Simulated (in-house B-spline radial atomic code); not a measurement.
The outermost shell (largest non-relativistic mean radius) with and without relativity; Dirac values are averaged over j. Computed with a radial B-spline atomic code at the basis-set limit: non-relativistic Hartree-Fock and Dirac-Hartree-Fock, averages of the configuration (point nuclei without relativity, finite nuclei with it).

For ions that NIST doesn't list, the configuration is carried over from the isoelectronic series.

| ion | configuration | outermost shell | radius non-relativistic (bohr) | radius Dirac (bohr) | radius change (%) | level non-relativistic (eV) | level Dirac (eV) | spin-orbit splitting (eV) |
| --- | --- | --- | --- | --- | --- | --- | --- | --- |
| Am5+ | [Rn] 5f4 | 6p | 1.6648 | 1.5809 | -5.0444 | -79.477 | -83.799 | 14.132 |
| Cm5+ | [Rn] 5f5 | 6p | 1.6406 | 1.5531 | -5.3357 | -80.696 | -85.469 | 15.107 |
| Bk5+ | [Rn] 5f6 | ? | ? | ? | ? | ? | ? | ? |
| Cf5+ | [Rn] 5f7 | ? | ? | ? | ? | ? | ? | ? |
| Es5+ | [Rn] 5f8 | 6p | 1.5753 | 1.4778 | -6.1894 | -84.114 | -90.287 | 18.298 |
| Fm5+ | [Rn] 5f9 | 6p | 1.5557 | 1.455 | -6.4713 | -85.187 | -91.849 | 19.462 |
| Md5+ | [Rn] 5f10 | ? | ? | ? | ? | ? | ? | ? |
| No5+ | [Rn] 5f11 | 6p | 1.5188 | 1.412 | -7.0363 | -87.250 | -94.936 | 21.964 |
| Lr5+ | [Rn] 5f12 | 6p | 1.5016 | 1.3917 | -7.3206 | -88.244 | -96.47 | 23.31 |
| Rf5+ | [Rn] 5f13 | 6p | 1.485 | 1.372 | -7.6067 | -89.216 | -98.001 | 24.725 |
| Db5+ | [Rn] 5f14 | 6p | 1.469 | 1.3531 | -7.8949 | -90.168 | -99.534 | 26.215 |
| Sg5+ | [Rn] 5f14 6d1 | 6d | 1.7789 | 1.8187 | 2.238 | -59.908 | -57.357 | 1.8444 |
| Bh5+ | [Rn] 5f14 6d2 | 6d | 1.7203 | 1.7571 | 2.1381 | -62.408 | -59.768 | 2.1419 |
| Hs5+ | [Rn] 5f14 6d3 | 6d | 1.6663 | 1.7004 | 2.0426 | -64.906 | -62.18 | 2.4599 |
| Mt5+ | [Rn] 5f14 6d4 | 6d | 1.6164 | 1.6479 | 1.9517 | -67.403 | -64.594 | 2.7988 |
| Ds5+ | [Rn] 5f14 6d5 | 6d | 1.57 | 1.5993 | 1.8664 | -69.902 | -67.01 | 3.159 |

Q: Fill in the row of Bk5+.

A: outermost shell: 6p; radius non-relativistic (bohr): 1.6177; radius Dirac (bohr): 1.5267; radius change (%): -5.6226; level non-relativistic (eV): -81.872; level Dirac (eV): -87.102; spin-orbit splitting (eV): 16.124.

Q: Fill in the row of Cf5+.

A: outermost shell: 6p; radius non-relativistic (bohr): 1.596; radius Dirac (bohr): 1.5017; radius change (%): -5.9068; level non-relativistic (eV): -83.010; level Dirac (eV): -88.706; spin-orbit splitting (eV): 17.186.

Q: Fill in the row of Md5+.

A: outermost shell: 6p; radius non-relativistic (bohr): 1.5368; radius Dirac (bohr): 1.4331; radius change (%): -6.7534; level non-relativistic (eV): -86.231; level Dirac (eV): -93.398; spin-orbit splitting (eV): 20.683.

Timing: 32 timed runs behind this took 0.09 to 3.1 s of wall time each (median 0.7 s), on one thread (processor not recorded).
